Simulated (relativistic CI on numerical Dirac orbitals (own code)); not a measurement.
# One change at a time: Mc90+

Base calculation: Dirac-Coulomb-Breit CI, KLI orbitals optimised for each configuration, model QED (radiative potential, 1s self-energy scaled to tabulated hydrogen-like ionisation energies up to Z = 110 and extrapolated), unscaled Slater integrals.

Configurations in the expansion (outside the closed core [Ne]): 3s2 3p6 3d7, 3s2 3p5 3d8, 3s2 3p4 3d9, 3s 3p6 3d8, 3p6 3d9, 3s2 3p6 3d6 4s, 3s 3p5 3d9, 3s2 3p6 3d6 4p, 3s2 3p6 3d6 4d, 3s2 3p4 3d8 4s, 3s2 3p5 3d7 4s, 3s2 3p6 3d6 4f, 3s2 3p6 3d5 4s2, 3s2 3p4 3d8 4p, 3s2 3p6 3d5 4s 4p, 3s2 3p5 3d7 4p, 3s2 3p4 3d8 4d, 3s2 3p6 3d5 4s 4d, 3s2 3p6 3d6 5s, 3s2 3p6 3d5 4p2, 3s2 3p5 3d6 4s2, 3s2 3p5 3d7 4d, 3s 3p5 3d8 4s, 3s2 3p5 3d7 4f, 3s2 3p6 3d6 5p, 3s2 3p6 3d6 5d, 3s 3p6 3d7 4s, 3s2 3p6 3d6 5f, 3s 3p5 3d8 4d, 3s 3p6 3d7 4p, 3s2 3p5 3d7 5s, 3p6 3d8 4s, 3p6 3d8 4p, 3p6 3d7 4s2. Levels of other configurations are missing.

The lowest level and the first level of each name with at least 55 % of one term (blank where a level has no safe partner in the second run):

```
               Level  Base (eV)  Shift (eV)
  3s2 3p6 3d7 4F_9/2       0.00        0.00
  3s2 3p6 3d7 4F_7/2     546.09       -0.44
 3s2 3p6 3d7 2H_11/2     566.62       -0.53
  3s2 3p6 3d7 2F_7/2     584.59       +0.12
  3s2 3p6 3d7 2F_5/2     591.21       +0.25
  3s2 3p6 3d7 2D_3/2     627.53       +1.32
  3s2 3p6 3d7 4F_5/2    1103.26       -0.54
3s2 3p5 3d8 4G°_11/2    1172.46       -1.60
 3s2 3p5 3d8 4F°_9/2    1204.90       -0.81
 3s2 3p5 3d8 2P°_1/2    1229.56       -0.52
 3s2 3p5 3d8 2P°_3/2    1257.76       -0.30
 3s2 3p5 3d8 4G°_9/2    1730.31       -1.69
3s2 3p5 3d8 2H°_11/2    1761.69       -1.64
 3s2 3p5 3d8 2G°_9/2    1799.55       -0.99
 3s2 3p5 3d8 2F°_5/2    1824.22       -0.06
 3s2 3p5 3d8 4D°_1/2    2327.51       -0.68
  3s2 3p4 3d9 4F_9/2    2409.58       -1.92
  3s2 3p4 3d9 2P_1/2    2429.20       -1.03
  3s2 3p4 3d9 2D_5/2    2462.42       -1.85
  3s2 3p4 3d9 4P_1/2    2998.18       -1.39
  3s2 3p4 3d9 2D_3/2    3035.84       -2.82
```

At this charge energies of transitions that change n are usually good to better than 1 %, and those within a shell (Δn = 0) to a few per cent.

(1) One thing was changed in a second run, which moved the levels as shown. Which?
A. Breit term removed
B. P86 correlation estimate
C. configuration mixing switched off
D. QED terms removed
E. one mean potential for all configurations

Answers

(1) C. Configuration mixing switched off. Without mixing, levels that were pushed by configurations of the same parity and J return to their single-configuration places.

LS names give the leading component of a level, which can be under half, so a name can repeat, a term be missing and a line seem to break the LS rules.

Of two timed runs behind this, the shorter took 8.8 s of wall time and the longer 9.6 s, on one thread (processor not recorded).
